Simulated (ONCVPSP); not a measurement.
# Building the ONCV potential for U (Z = 92) (PBEsol, fully relativistic).

ONCVPSP 4.0.1 input, shortened (lines: element, Z, core and valence counts, functional; n l f; lmax; l rc ep ncon nbas qcut; lloc lpopt rc5 dvloc0; l nproj debl; icmod fcfact rcfact), PBEsol, fully relativistic:

```
  U 92.00   13    5  -116133      upf
    1    0    2.00
    2    0    2.00
    2    1    6.00
    3    0    2.00
    3    1    6.00
    3    2   10.00
    4    0    2.00
    4    1    6.00
    4    2   10.00
    4    3   14.00
    5    0    2.00
    5    1    6.00
    5    2   10.00
    5    3    3.00
    6    0    2.00
    6    1    6.00
    6    2    1.00
    7    0    2.00
    3
    0    2.15    0.00    4    8    5.20
    1    3.00    0.00    5    9    4.80
    2    2.55    0.00    3    7    3.70
    3    1.40    0.00    4    9    6.80
    4    5    1.15    4.00
    0    2    1.10
    1    1    0.80
    2    2    2.80
    3    2    2.70
    3    4.50    1.05
```

Open shells are filled in proportion to 2j + 1.

All-electron outer shells of the reference configuration (PBEsol, scalar-relativistic, ld1.x):

```json
{"shell": "5d", "level (eV)": "-98.94", "outermost node (bohr)": "0.43", "outermost maximum (bohr)": "0.80"}
{"shell": "6s", "level (eV)": "-47.92", "outermost node (bohr)": "0.78", "outermost maximum (bohr)": "1.35"}
{"shell": "6p", "level (eV)": "-23.26", "outermost node (bohr)": "0.89", "outermost maximum (bohr)": "1.61"}
{"shell": "7s", "level (eV)": "-4.27", "outermost node (bohr)": "1.75", "outermost maximum (bohr)": "3.46"}
{"shell": "5f", "level (eV)": "-3.36", "outermost node (bohr)": "0.44", "outermost maximum (bohr)": "1.07"}
{"shell": "6d", "level (eV)": "-2.35", "outermost node (bohr)": "1.07", "outermost maximum (bohr)": "2.41"}
```

Problem. Estimate the cutoffs (Ha) at which the residual kinetic energy of the hardest occupied pseudo-wave falls to 1 and 0.1 mHa per electron.

Solution. 174 Ha and 218 Ha.

Problem. What does a ghost test show?

Solution. Ghosts flagged at negative energy: s at -168.6 eV, p3/2 at -64.3 eV, p1/2 at -37.9 eV; GHOST(+) flagged for d5/2 at 103.3 eV, d3/2 at 110.8 eV. A true bound ghost makes a file unfit for plane-wave use.

Problem. Which valence shell sets the plane-wave cutoff?

Solution. 5f: 174 Ha for 1 mHa per electron, against 11 Ha for 6s.

Its largest configuration-test error is -1.1 meV (5f3 6s2 6p6 6d1 7s0). 2 of 4 tests not solved or not reliable.

Timing: the ONCVPSP run behind this took 8.5 s of wall time on one thread (processor not recorded).
